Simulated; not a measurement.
Results of a calculation; reference values are marked as such.
Rf III, configuration [Rn] 5f14 7s2.

Level of theory: Dirac Kohn-Sham, PBE, spin-unpolarised, spherical densities, finite nucleus; Fermi nuclear charge, rms radius 5.95 fm (estimated from 0.836 A^(1/3) + 0.57 fm) (a radial shooting solver on a logarithmic mesh with Libxc functionals).

Energy parts (hartree):
| part | energy |
|---|---|
| total | -38712.2706 |
| kinetic | 51354.5413 |
| electron-nucleus | -103542.9887 |
| Hartree | 14081.3262 |
| exchange-correlation | -605.1495 |

Orbitals (lengths in bohr, moments of r in powers of bohr; r(max) is where P^2 peaks):
| orbital | occ. | eigenvalue (hartree) | <r^2> | r(max) | small-component weight |
|---|---|---|---|---|---|
| 1s1/2 | 2 | -5774.775 | 0.0001814 | 0.006357 | 1.71e-01 |
| 2s1/2 | 2 | -1133.479 | 0.002613 | 0.03978 | 4.13e-02 |
| 2p1/2 | 2 | -1100.061 | 0.001736 | 0.02712 | 4.17e-02 |
| 2p3/2 | 4 | -835.7754 | 0.002888 | 0.03777 | 3.32e-02 |
| 3s1/2 | 2 | -297.3972 | 0.01705 | 0.1133 | 1.44e-02 |
| 3p1/2 | 2 | -281.5382 | 0.01506 | 0.1039 | 1.44e-02 |
| 3p3/2 | 4 | -218.7320 | 0.02105 | 0.1247 | 1.19e-02 |
| 3d3/2 | 4 | -193.8536 | 0.01555 | 0.09487 | 1.18e-02 |
| 3d5/2 | 6 | -182.1865 | 0.01710 | 0.1002 | 1.12e-02 |
| 4s1/2 | 2 | -81.51270 | 0.07726 | 0.2510 | 5.48e-03 |
| 4p1/2 | 2 | -73.98505 | 0.07571 | 0.2457 | 5.40e-03 |
| 4p3/2 | 4 | -56.63875 | 0.1007 | 0.2845 | 4.42e-03 |
| 4d3/2 | 4 | -44.82141 | 0.09710 | 0.2708 | 4.20e-03 |
| 4d5/2 | 6 | -41.81986 | 0.1045 | 0.2813 | 3.98e-03 |
| 4f5/2 | 6 | -26.25250 | 0.09257 | 0.2329 | 3.63e-03 |
| 4f7/2 | 8 | -25.39967 | 0.09593 | 0.2374 | 3.54e-03 |
| 5s1/2 | 2 | -19.80596 | 0.3097 | 0.5066 | 1.96e-03 |
| 5p1/2 | 2 | -16.60566 | 0.3268 | 0.5146 | 1.86e-03 |
| 5p3/2 | 4 | -11.95996 | 0.4351 | 0.5905 | 1.47e-03 |
| 5d3/2 | 4 | -7.28730 | 0.5147 | 0.6197 | 1.24e-03 |
| 5d5/2 | 6 | -6.60900 | 0.5578 | 0.6428 | 1.16e-03 |
| 5f5/2 | 6 | -1.37968 | 1.024 | 0.7354 | 6.94e-04 |
| 5f7/2 | 8 | -1.26959 | 1.092 | 0.7511 | 6.59e-04 |
| 6s1/2 | 2 | -3.50327 | 1.457 | 1.049 | 4.93e-04 |
| 6p1/2 | 2 | -2.50282 | 1.767 | 1.125 | 4.05e-04 |
| 6p3/2 | 4 | -1.73888 | 2.581 | 1.338 | 2.75e-04 |
| 7s1/2 | 2 | -0.74506 | 8.959 | 2.549 | 7.94e-05 |

The highest occupied level is 7s1/2 at -20.274 eV. The density falls to 0.001 e/bohr^3 at r = 4.26 bohr. Summed over all electrons, <r^2> = 61.37 bohr^2, which gives a Langevin (diamagnetic) susceptibility term of -48.6 x 10^-6 cm^3/mol. For comparison, the ionisation energy in NIST's Atomic Spectra Database is 23.84 eV (theoretical). In exact Kohn-Sham theory the highest level is minus the ionisation energy, but local and semilocal functionals leave it too shallow, through self-interaction and a potential that decays too fast; potentials with the right tail come closer. The electron density at the nucleus is 1.719e+07 e/bohr^3.

Cost: the calculation behind this took 0.21 s of wall time on one thread (processor not recorded).
